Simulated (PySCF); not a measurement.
Isomers of C4H7N2Si (doublet state). Theory: PBE0-D3(BJ)/def2-SVP geometry optimisation, gas phase (PySCF 2.14.0). One conformer each; no zero-point energy, no entropy. No frequencies were run at this level. Point groups hold within 0.08 Å. The open-shell SCF solutions weren't tested for stability.

Question: Order them by energy at this level, lowest first, and give relative energies in kcal/mol.
A. `[SiH3:1][CH2:2][C:3]1=[CH:4][N:5]=[CH:6][N:7]1` (doublet state) with Si1–C2–C3–C4 -92°
B. `[SiH2:1][CH2:2][c:3]1[cH:4][n:5][cH:6][nH:7]1` (doublet state) with H–Si1–C2–C3 -61° and 59°, Si1–C2–C3–C4 -103°

Answer: B (0.0), A (7.3).

Both arise from one parent by loss of a hydrogen atom ([SiH2]Cc1cnc[nH]1: H removed from Si; [SiH3]CC1=CN=C[N]1: H removed from N), so the differences are those of the electronic X–H dissociation energies at this level.

```
            SMILES      E (Eh)  E rel (kcal/mol)  dipole (D)  point group     A, B, C (MHz)   ⟨S²⟩
 [SiH2]Cc1cnc[nH]1  -554.88162               0.0        3.46           C1  5642, 1312, 1219  0.752
[SiH3]CC1=CN=C[N]1  -554.86999               7.3        2.45           C1  5712, 1279, 1204  0.769
```

Q: How do the relative energies change in single points at B3LYP/IGLO-III on C N Si, pcH-1 on H (no added dispersion term) on the same geometries?

A: 
| SMILES | PBE0-D3(BJ)/def2-SVP (kcal/mol) | B3LYP/IGLO-III on C N Si, pcH-1 on H (kcal/mol) | shift |
| --- | --- | --- | --- |
| [SiH2]Cc1cnc[nH]1 | 0.0 | 0.0 | 0.0 |
| [SiH3]CC1=CN=C[N]1 | 7.3 | 0.1 | -7.2 |

Each column counts from its own lowest isomer. The order is unchanged; the largest shift is 7.2 kcal/mol.

Cost: 4 timed runs behind this (inputs of 14 atoms) took 2.1 to 3.9 min of wall time each, on one thread (processor not recorded).
